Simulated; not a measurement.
The numbers below are computed, except where a source is named.
Task: The table gives one normalised radial function P(r) = r R(r) of Es68+ in [Ar] 3d10 4s2 4p1 (r in bohr). Level of theory: scalar-relativistic Kohn-Sham, r2SCAN, spin-polarised, spherical densities, finite nucleus; open shells are filled with parallel spins first (spin-orbit coupling, left out, can overturn this in heavy ions); meta-GGA in the generalised Kohn-Sham scheme; Fermi nuclear charge, rms radius 5.85 fm (estimated from 0.836 A^(1/3) + 0.57 fm) (a radial shooting solver on a logarithmic mesh with Libxc functionals).

| r | P |
|---|---|
| 0.001029 | 0.0302 |
| 0.001308 | 0.0439 |
| 0.00165 | 0.0631 |
| 0.002097 | 0.0915 |
| 0.002645 | 0.1307 |
| 0.003362 | 0.1881 |
| 0.00424 | 0.2657 |
| 0.00539 | 0.3762 |
| 0.006798 | 0.5199 |
| 0.008642 | 0.7134 |
| 0.0109 | 0.9458 |
| 0.01374 | 1.2146 |
| 0.01747 | 1.5027 |
| 0.02204 | 1.7347 |
| 0.02801 | 1.8308 |
| 0.03533 | 1.6646 |
| 0.04491 | 1.1066 |
| 0.05664 | 0.1592 |
| 0.072 | -1.1068 |
| 0.0908 | -2.2720 |
| 0.1154 | -2.9590 |
| 0.1456 | -2.8428 |
| 0.1851 | -2.0445 |
| 0.2334 | -1.0934 |
| 0.2943 | -0.4103 |
| 0.3741 | -0.0944 |
| 0.4718 | -0.0131 |
| 0.5998 | -0.0008 |
| 0.7564 | 0.0000 |

Which n and l does it have? It may be an empty orbital.

Result: n = 3, l = 1: the number of nodes gives n - l - 1 = 1, the rise at small r (about r^(l+1), flatter next to the nucleus through relativity) gives l, and the extent must fit the shell. The curve is that of 3p up; the table hardly tells the two spins apart. 3p up: eigenvalue -9717.4 eV, 1 radial node at r = 0.0585 bohr, <r> = 0.135 bohr, 90 % of the charge inside 0.201 bohr.

The calculation behind this took 0.24 s (wall time) on one thread (processor not recorded).
